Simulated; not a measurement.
Consider the ligand exchange at the Si–O bond: `[NH2][Sc]([O][SiH3])[O][SiH3]` + `O=CO` → `O=CO[SiH3]` + `[NH2][Sc]([OH])[O][SiH3]`.

Isolated molecules relaxed with PBE0-D4/def2-TZVP; ΔE leaves out vibrations. CBS: MP2 limit from def2 TZ/QZ plus the TZ coupled-cluster correction, frozen cores. This one scheme is used for every species. DFT in def2-TZVPP. For Sc outer-core shells are correlated without core-valence functions, which leaves a few kJ/mol of doubt a bond. Scalar relativity is left out up to krypton. One conformer a species, not always the lowest.

`[NH2][Sc]([O][SiH3])[O][SiH3]`:

Cartesian coordinates in Å:
```
N -2.294 0.400 -1.387
Sc -0.622 0.109 -0.376
O -0.611 0.549 1.471
Si -0.491 0.902 3.055
O 0.871 -0.593 -1.313
Si 2.206 -1.201 -2.018
H -2.439 0.211 -2.371
H -3.162 0.766 -1.018
H 0.799 0.409 3.613
H -0.561 2.375 3.267
H -1.602 0.266 3.817
H 2.325 -0.715 -3.421
H 3.431 -0.789 -1.278
H 2.150 -2.689 -2.042
```

`O=CO`:

Z-matrix (Å, degrees):
```
C
O 1 1.194
O 1 1.335 2 125.1
H 1 1.099 2 125.1 3 -180.0
H 3 0.969 1 107.3 2 0.0
```

`O=CO[SiH3]`:

Z-matrix (Å, degrees):
```
Si
O 1 1.698
H 1 1.479 2 102.8
H 1 1.479 2 110.2 3 -118.2
H 1 1.479 2 110.2 3 118.2
C 2 1.330 1 117.6 3 180.0
O 6 1.198 2 124.3 1 0.0
H 6 1.099 2 111.4 1 -180.0
```

`[NH2][Sc]([OH])[O][SiH3]`:

Cartesian coordinates in Å:
```
N 1.551 1.366 1.456
Sc -0.185 0.604 0.883
O -1.682 1.058 1.905
O -0.180 -0.519 -0.657
Si -0.258 -1.482 -1.962
H 2.447 1.215 1.009
H 1.705 1.977 2.248
H -2.547 1.169 2.287
H -0.300 -0.672 -3.213
H -1.480 -2.336 -1.925
H 0.929 -2.380 -2.031
```

Is it downhill or uphill in electronic energy at CCSD(T)/CBS, and by how much? (Best estimate.)

The calculation gave: Uphill: ΔE = +33.5 kJ/mol.

What do these levels give: PBE-D4, BLYP-D4, r2SCAN0-D4, BHLYP-D4, B2PLYP, PBE, revPBE, r2SCAN, r2SCANh, MP2/def2-SVP, HF/def2-QZVPP, MP2/def2-QZVPP? (An estimate is asked.)

The calculation gave: PBE-D4 32.5, BLYP-D4 32.2, r2SCAN0-D4 35.3, BHLYP-D4 36.4, B2PLYP 33.7, PBE 32.7, revPBE 35.1, r2SCAN 34.0, r2SCANh 34.3, MP2/def2-SVP 43.8, HF/def2-QZVPP 41.3, MP2/def2-QZVPP 32.8 kJ/mol.

Largest T1 diagnostic among the species: 0.016.

In def2-TZVPP, CCSD(T) changes the Hartree–Fock value by −6.7 kJ/mol (the triples alone add −1.0 kJ/mol) and MP2 changes it by −7.9 kJ/mol. At CCSD(T), def2-SVP lies +9.7 kJ/mol from the extrapolated value and def2-TZVPP +0.3 kJ/mol.

Wall-clock times of runs on species here (5 to 14 atoms): CCSD(T)/def2-SVP single point (4 runs), 1.2 to 6.5 s each on 2 threads, plus one NVIDIA H100 GPU for 2 of the runs; PBE-D4/def2-TZVPP single point (4 runs), 1.4 to 9.5 s each on 2 threads, plus one NVIDIA H100 GPU for 2 of the runs; CCSD(T)/def2-TZVPP single point (4 runs), 8.5 to 48 s each on 2 threads, plus one NVIDIA H100 GPU for 2 of the runs; CCSD(T)/def2-QZVPP single point, 8 min on 2 threads. They ran on various AMD EPYC and Arm Neoverse processors. The hosts and some GPUs were shared with other jobs. The program was a development build.
